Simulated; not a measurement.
Input:
A basis named .json is the Basis Set Exchange file of that set.

Input:
```yaml
crystal:
  periodic: [false, false, false]
  atoms:
    - {symbol: Se, position_ang: [-1.69381199, 0.00471556, 0.09582706]}
    - {symbol: C, position_ang: [0.09056619, 0.03122959, -0.03337844]}
    - {symbol: Se, position_ang: [1.73187779, -0.04283810, -0.06386097]}
    - {symbol: H, position_ang: [-1.83763439, 1.10878856, -0.88657641]}
basis:
  gaussian:
    orbitals: cc-pVQZ
    fitting: {mean_field: def2-universal-jkfit, correlation: cc-pVQZ-RIFIT.json}
total_charge: 1
magnetization: {spin_polarized: false}
correlation: {method: mp2, electrons: outside_noble_gas}
```

Predict the final energy.

-4838.39703 Eh (RI-MP2/cc-pVQZ). The basis has 221 functions. 29 core orbitals are frozen, the Se 3d shells among them. The reference is restricted Hartree–Fock; unrestricted orbitals would lower its energy.

It need not be the lowest isomer of its formula.
